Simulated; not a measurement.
Basis sets compared for CdMe(CCH) (C3H4Cd). The state is a singlet with charge 0. Geometry PBE0-D4/def2-SVP. The program on 4 threads of AMD EPYC 7B13 on a shared host; times are rough, and most runs start from earlier orbitals.

Cartesian coordinates in Å:
```
Cd -0.007 0.015 0.001
C -1.083 1.808 0.133
H -1.570 1.898 1.116
H -1.862 1.852 -0.642
H -0.415 2.673 0.000
C 1.046 -1.743 -0.128
C 1.670 -2.790 -0.206
H 2.221 -3.712 -0.274
```

In the def2 sets Cd takes a core potential; there is no spin–orbit coupling.

Binding counts from free atoms (Cd singlet, C triplet, H doublet) in the same basis, without a counterpoise term.

| level | functions | energy (Eh) | HOMO (eV) | LUMO (eV) | binding per atom (eV) | wall time |
| --- | --- | --- | --- | --- | --- | --- |
| PBE-D4/def2-SVP | 93 | -284.1266 | -6.38 | -1.21 | 3.85 | 0.6 s |
| PBE-D4/def2-TZVP | 157 | -284.3014 | -6.48 | -1.31 | 3.83 | 0.95 s |
| r2SCAN-D4/def2-TZVP | 157 | -284.4375 | -6.69 | -1.03 | 3.75 | 1.7 s |
| PBE0-D4/def2-SVP | 93 | -284.1302 | -7.59 | -0.49 | 3.79 | 0.65 s |
| PBE0-D4/def2-TZVP | 157 | -284.3006 | -7.65 | -0.56 | 3.76 | 1.2 s |

**Question.** Estimate the rows for PBE-D4/def2-TZVPD, r2SCAN-D4/def2-TZVPD, PBE0-D4/def2-TZVPD.

**Answer.** 
```json
{"level": "PBE-D4/def2-TZVPD", "functions": "187", "energy (Eh)": "-284.3022", "HOMO (eV)": "-6.50", "LUMO (eV)": "-1.33", "binding per atom (eV)": "3.83", "wall time": "1.5 s"}
{"level": "r2SCAN-D4/def2-TZVPD", "functions": "187", "energy (Eh)": "-284.4381", "HOMO (eV)": "-6.70", "LUMO (eV)": "-1.04", "binding per atom (eV)": "3.75", "wall time": "2.4 s"}
{"level": "PBE0-D4/def2-TZVPD", "functions": "187", "energy (Eh)": "-284.3012", "HOMO (eV)": "-7.66", "LUMO (eV)": "-0.58", "binding per atom (eV)": "3.76", "wall time": "1.8 s"}
```
